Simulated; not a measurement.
**C6H9N: which of these isomers lies lowest?**

2 of its isomers, all singlets with charge 0: A = cyclopentanecarbonitrile `N#CC1CCCC1`; B = 2,5-dimethylpyrrole `Cc1ccc(C)[nH]1`.

Shapes, held fixed at every level: PBE0-D4/def2-TZVP. Flexible molecules stand in one conformer, not always the lowest. Programs: an electronic-structure code.

Enthalpies at 298 K in kJ/mol, with harmonic thermal terms from PBE0-D4/def2-TZVP. Measured gas-phase heats of formation: A CRC Handbook of Chemistry and Physics; B CRC Handbook of Chemistry and Physics.

| level | kind | B − A |
| --- | --- | --- |
| PBE-D4/def2-TZVPP | GGA | -54.4 |
| r2SCAN0-D4/def2-TZVPP | global hybrid | -45.0 |
| wB97X-V/def2-TZVPP | range-separated hybrid | -20.6 |
| B2PLYP/def2-TZVPP | double hybrid | -28.2 |
| MP2/def2-TZVPP | perturbation theory | -18.2 |
| CCSD(T)/def2-TZVPP | coupled cluster or CI | -5.6 |
| CCSD/def2-TZVPP | coupled cluster or CI | +0.5 |
| CCSD(T)/CBS estimate | coupled cluster or CI | -16.6 |
| measured | experiment | -4.3 |

Experiment puts B lowest of these. CCSD/def2-TZVPP (by under 2 kJ/mol) puts A lowest. Absolute errors: CCSD(T)/def2-TZVPP 1.3; CCSD/def2-TZVPP 4.8; CCSD(T)/CBS estimate 12.3; MP2/def2-TZVPP 13.9; wB97X-V/def2-TZVPP 16.3; B2PLYP/def2-TZVPP 23.9; r2SCAN0-D4/def2-TZVPP 40.7; PBE-D4/def2-TZVPP 50.1 kJ/mol. The CBS estimate extrapolates MP2 from def2-TZVPP and def2-QZVPP and adds CCSD(T) − MP2 in the triple-zeta set, cores frozen.

Time and hardware: 12 of the runs behind this (inputs of 16 atoms) took 2.4 s to 4.1 min of wall time each (median 14 s), on one NVIDIA H100 GPU, with 2 threads of AMD EPYC 7R13. Among them: r2SCAN0-D4/def2-TZVPP single point (2 runs), 3 to 14 s each; PBE0-D4/def2-TZVP vibrational analysis (2 runs), 2 to 4.1 min each. This isn't a like-for-like benchmark. The hosts and some GPUs were shared, and the program was a development build.
